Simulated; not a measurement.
A relaxation, step by step

C₃H₁₁BO, singlet, PBE0-D4/def2-TZVP. Settings:

```yaml
hamiltonian: {xc: pbe0, dispersion: d4}
relax: {f_tol: 0.005, max_steps: 200}
```

Start, a step off a saddle point along its unstable mode:

| atom | x (Å) | y (Å) | z (Å) |
| --- | --- | --- | --- |
| B1 | 0.0362 | -0.1168 | -0.0111 |
| C2 | 0.2984 | 1.4329 | 0.4336 |
| C3 | -1.5087 | -0.5347 | -0.0487 |
| C4 | 1.1022 | -1.1542 | 0.5537 |
| H5 | 0.4890 | 0.8580 | -1.1595 |
| O6 | 0.5030 | 0.1674 | -1.6656 |
| H7 | -0.3509 | 2.2574 | 0.0699 |
| H8 | 0.0224 | 1.2768 | 1.4793 |
| H9 | 1.3286 | 1.8374 | 0.4445 |
| H10 | -2.1533 | 0.2162 | -0.5233 |
| H11 | -1.8464 | -0.6185 | 0.9894 |
| H12 | -1.7117 | -1.5009 | -0.5221 |
| H13 | 1.0226 | -2.1588 | 0.1297 |
| H14 | 2.1327 | -0.8140 | 0.4088 |
| H15 | 0.9377 | -1.2416 | 1.6321 |
| H16 | -0.3017 | 0.0935 | -2.2105 |

```json
{"step": "1", "energy less the last (meV)": "1186.1", "largest force component (eV/Å)": "8.196"}
{"step": "2", "energy less the last (meV)": "401.6", "largest force component (eV/Å)": "1.418"}
{"step": "3", "energy less the last (meV)": "201.6", "largest force component (eV/Å)": "0.701"}
{"step": "4", "energy less the last (meV)": "63.0", "largest force component (eV/Å)": "0.421"}
{"step": "5", "energy less the last (meV)": "8.0", "largest force component (eV/Å)": "0.320"}
{"step": "6", "energy less the last (meV)": "0.8", "largest force component (eV/Å)": "0.049"}
{"step": "7", "energy less the last (meV)": "0.3", "largest force component (eV/Å)": "0.037"}
{"step": "8", "energy less the last (meV)": "0.1", "largest force component (eV/Å)": "0.022"}
{"step": "9 (rejected trial)", "energy less the last (meV)": "0.4", "largest force component (eV/Å)": "0.064"}
{"step": "10", "energy less the last (meV)": "0.0", "largest force component (eV/Å)": "0.004"}
```

Step 4, positions (Å) and forces (eV/Å):

| atom | x | y | z | Fx | Fy | Fz |
| --- | --- | --- | --- | --- | --- | --- |
| B1 | 0.016 | -0.089 | 0.127 | 0.198 | 0.175 | -0.064 |
| C2 | 0.275 | 1.436 | 0.567 | -0.042 | -0.122 | 0.117 |
| C3 | -1.500 | -0.535 | -0.038 | -0.163 | -0.102 | 0.060 |
| C4 | 1.085 | -1.160 | 0.585 | 0.017 | -0.142 | 0.147 |
| H5 | 0.610 | 1.057 | -1.557 | 0.020 | -0.313 | -0.399 |
| O6 | 0.498 | 0.103 | -1.708 | -0.119 | 0.421 | 0.177 |
| H7 | -0.391 | 2.166 | 0.088 | -0.035 | 0.007 | 0.005 |
| H8 | 0.086 | 1.525 | 1.643 | 0.024 | 0.026 | -0.031 |
| H9 | 1.311 | 1.766 | 0.416 | 0.004 | -0.010 | 0.046 |
| H10 | -2.133 | 0.216 | -0.527 | -0.009 | 0.015 | 0.030 |
| H11 | -1.942 | -0.701 | 0.954 | 0.026 | -0.002 | -0.082 |
| H12 | -1.611 | -1.479 | -0.585 | -0.012 | -0.012 | 0.057 |
| H13 | 0.968 | -2.122 | 0.076 | -0.015 | 0.003 | 0.034 |
| H14 | 2.117 | -0.829 | 0.427 | -0.017 | 0.019 | 0.028 |
| H15 | 0.977 | -1.354 | 1.661 | 0.019 | -0.008 | -0.058 |
| H16 | -0.365 | 0.000 | -2.128 | 0.103 | 0.045 | -0.068 |

Last step (10):

```
atom    x (Å)    y (Å)    z (Å)
  B1   0.0259  -0.0588   0.1086
  C2   0.2683   1.4403   0.6099
  C3  -1.4968  -0.5292  -0.0230
  C4   1.0785  -1.1537   0.5811
  H5   0.6741   1.0533  -1.8264
  O6   0.4748   0.1192  -1.6991
  H7  -0.3953   2.1805   0.1455
  H8   0.0643   1.4891   1.6857
  H9   1.3038   1.7808   0.4885
 H10  -2.1570   0.2151  -0.4859
 H11  -1.8997  -0.7025   0.9814
 H12  -1.6173  -1.4784  -0.5592
 H13   0.9689  -2.1105   0.0609
 H14   2.1180  -0.8288   0.4709
 H15   0.9268  -1.3588   1.6479
 H16  -0.3372  -0.0577  -2.1868
```

The run took 24 s on 8 CPU threads of an Arm Neoverse V1 (shared host), with 0.62 GiB of host memory at its peak.
